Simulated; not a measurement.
Isolated molecules relaxed with PBE0-D4/def2-TZVP; ΔE leaves out vibrations. CBS: MP2 limit from def2 TZ/QZ plus the TZ coupled-cluster correction, frozen cores. This one scheme is used for every species. Each species was taken in one conformer, which may not be the lowest.

Reaction (ligand exchange at the Si–S bond): `N[SiH2]SS` + `NCN` → `NCN[SiH2]N` + `SS`

```csv
species,MP2/CBS(def2) energy (Eh)
`N[SiH2]SS`,-1142.30990
`NCN`,-151.00597
`NCN[SiH2]N`,-496.62029
`SS`,-796.69090
```

Problem. Work out ΔE.

Solution. ΔE = (-496.62029) + (-796.69090) − (-1142.30990) − (-151.00597) = 0.00468 Eh = +12.3 kJ/mol. CCSD(T)/CBS gives +9.7 kJ/mol.

Largest T1 diagnostic among the species: 0.012.

The D4 term adds +3.2 kJ/mol with B3LYP and +1.5 kJ/mol with PBE0; it sums over pairs of atoms, weighted by their polarisabilities, and B3LYP, whose exchange is more repulsive, gets the larger term. In def2-TZVPP, CCSD(T) changes the Hartree–Fock value by +7.4 kJ/mol (the triples alone add +2.6 kJ/mol) and MP2 changes it by +10.0 kJ/mol.

B3LYP here is the variant with VWN-RPA as its local correlation; programs differ in this.

Wall-clock times of runs on species here (4 to 14 atoms): PBE0-D4/def2-TZVPP single point (4 runs), 0.65 to 4.6 s each; CCSD(T)/def2-TZVPP single point (4 runs), 2.1 s to 4.5 min each. They ran on 2 to 4 threads of Arm Neoverse V1 or Arm Neoverse V2. The hosts were shared, so the times are rough. The program was a development build.
